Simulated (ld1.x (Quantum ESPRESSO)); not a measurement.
**Logarithmic derivatives: Md, ultrasoft**

Md, ultrasoft, made with ld1.x (Quantum ESPRESSO) 7.5 (PW91, scalar-relativistic). Core [Xe] 4f14 5d10, reference 5f13 6s2 6p6 6d0 7s2 7p0. Waves: 6s (bound): rcut 1.55, rcutus 1.90 bohr; 7s (bound): rcut 1.55, rcutus 1.90 bohr; 6p (bound): rcut 2.10, rcutus 2.60 bohr; 7p (bound, empty): rcut 2.10, rcutus 2.60 bohr; 6d (bound, empty): rcut 2.50, rcutus 3.25 bohr; 6d channel at 1.1 Ry: rcut 2.50, rcutus 3.25 bohr; 5f (bound): rcut 0.80, rcutus 0.95 bohr; 5f channel at 0.7 Ry: rcut 0.80, rcutus 0.95 bohr. Local part: all-electron potential smoothed inside 1.05 bohr (lloc = -1). Core correction: Bessel-smoothed model core inside 0.70 bohr. Augmentation charge: PSQ, radius 0.60 bohr.

The phase is arctan(r·u′/u) with u = r·R(r), unwrapped; energies in Ry, scanned from -7 to 5 Ry. A pole is an energy at which the radial function vanishes at the test radius. The pseudo phase is shifted by a multiple of π to meet the all-electron one at the reference energy, and phase errors are pseudo minus all-electron; the curves can meet again beyond the range given. Levels narrower than the energy grid can be missing from the lists of poles.

Q: For each channel, where are the poles, and over which energies does the pseudopotential scatter like the atom?

A:

```json
{"channel": "s", "radius (bohr)": "3.55", "reference energy (Ry)": "-0.30", "poles, all-electron": "0.75", "poles, pseudo": "0.75", "unbroken range about the reference energy with phases within 0.05 rad": "below 2.7", "phase error 1 Ry above the reference energy (rad)": "+0.000"}
{"channel": "p", "radius (bohr)": "3.55", "reference energy (Ry)": "-0.06", "poles, all-electron": "-1.82, 2.08", "poles, pseudo": "-1.82, 2.69", "unbroken range about the reference energy with phases within 0.05 rad": "below 0.4", "phase error 1 Ry above the reference energy (rad)": "+0.058"}
{"channel": "d", "radius (bohr)": "3.55", "reference energy (Ry)": "-0.03", "poles, all-electron": "0.49, 4.13", "poles, pseudo": "0.52", "unbroken range about the reference energy with phases within 0.05 rad": "-0.5 to 1.6", "phase error 1 Ry above the reference energy (rad)": "+0.001"}
{"channel": "f", "radius (bohr)": "3.55", "reference energy (Ry)": "-0.40", "poles, all-electron": "-0.38, 2.68", "poles, pseudo": "-0.38, 2.68", "unbroken range about the reference energy with phases within 0.05 rad": "the whole range", "phase error 1 Ry above the reference energy (rad)": "+0.000"}
```

The ghost test of this file was not conclusive. Its overlap operator is not positive definite in a basis up to 400 Ry (lowest eigenvalue s -0.21, p -0.61, d -0.56), so the file is unfit for use: the generalised eigenproblem breaks down once the basis is large enough, and its test numbers describe a broken file.

Phases in the p channel:

```tsv
E (Ry)	all-electron	pseudo
-7.00	1.461	1.461
-6.48	1.456	1.457
-5.96	1.451	1.451
-5.44	1.445	1.445
-4.92	1.438	1.438
-4.40	1.429	1.430
-3.88	1.419	1.419
-3.36	1.405	1.406
-2.84	1.385	1.387
-2.32	1.348	1.351
-1.80	-1.635	-1.633
-1.28	-1.807	-1.804
-0.76	-1.893	-1.890
-0.24	-2.080	-2.079
0.28	-2.896	-2.873
0.80	-4.265	-4.203
1.32	-4.567	-4.516
1.84	-4.679	-4.626
2.36	-4.747	-4.685
2.88	-4.809	-4.726
3.40	-4.888	-4.760
3.92	-5.050	-4.793
4.44	-5.804	-4.830
4.96	-7.364	-4.881
```

Cost: the run behind this needed 2.3 s of wall time on one thread (processor not recorded).
